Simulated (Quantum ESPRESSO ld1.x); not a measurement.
Problem. These are the eigenvalues of the occupied orbitals of an atom or ion with whole-number occupations (Ry). Method: Dirac Kohn-Sham, LDA (Slater exchange, Perdew-Zunger correlation), spin-unpolarised, spherical densities, point nucleus; computed with ld1.x of Quantum ESPRESSO 7.5.

| orbital | eigenvalue |
|---|---|
| 1s1/2 | -7639.80 |
| 2s1/2 | -1402.63 |
| 2p1/2 | -1350.64 |
| 2p3/2 | -1124.74 |
| 3s1/2 | -347.815 |
| 3p1/2 | -324.220 |
| 3p3/2 | -272.806 |
| 3d3/2 | -234.797 |
| 3d5/2 | -224.132 |
| 4s1/2 | -85.2418 |
| 4p1/2 | -74.7761 |
| 4p3/2 | -61.6677 |
| 4d3/2 | -44.8124 |
| 4d5/2 | -42.3783 |
| 4f5/2 | -20.2902 |
| 4f7/2 | -19.6849 |
| 5s1/2 | -17.7434 |
| 5p1/2 | -13.8440 |
| 5p3/2 | -10.9480 |
| 5d3/2 | -5.30337 |
| 5d5/2 | -4.89337 |
| 6s1/2 | -2.56885 |
| 6p1/2 | -1.53628 |
| 6p3/2 | -1.11761 |
| 7s1/2 | -0.25152 |

Which element is it, and in what charge state? The configuration may be excited. Open shells, if any, fill j = l - 1/2 first.

Solution. Z = 88, radium, charge 0: Ra in [Rn] 7s2. The list shows which subshells hold electrons but not how many an open one holds; the 1s level, -3819.9 hartree, gives Z - s = 87.4 by -(Z - s)^2/2, which with screening and relativity narrows Z to a few neighbours, and the depths of the outer levels then fix element, charge and occupations together.

The run behind this needed 0.74 s of wall time on one thread (processor not recorded).
